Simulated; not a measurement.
Exchange energies: the exact (Fock) value of the Kohn-Sham orbitals and density-functional approximations, in hartree. Species: Fr84+ [He] 2s1; Xe [Xe]. All-electron calculation, non-relativistic Kohn-Sham, exchange-only PBE, spin-polarised, spherical densities, point nucleus. Program: a radial shooting solver on a logarithmic mesh with Libxc functionals. Every spin shell is full or empty, so the densities are truly spherical. Functionals are evaluated on that one density, not self-consistently.

functional     Fr84+        Xe
exact       -62.4375  -178.978
LDA          -54.223   -170.52
PBEsol       -58.933   -175.00
revPBE       -62.365   -178.42
PW86         -62.617   -178.55
G96          -62.329   -179.58
TPSS         -62.649   -178.39
r2SCAN       -62.234   -178.75
MS2          -62.632   -177.87

Of two timed runs behind this, the shorter took 0.04 s of wall time and the longer 0.17 s, on one thread (processor not recorded).
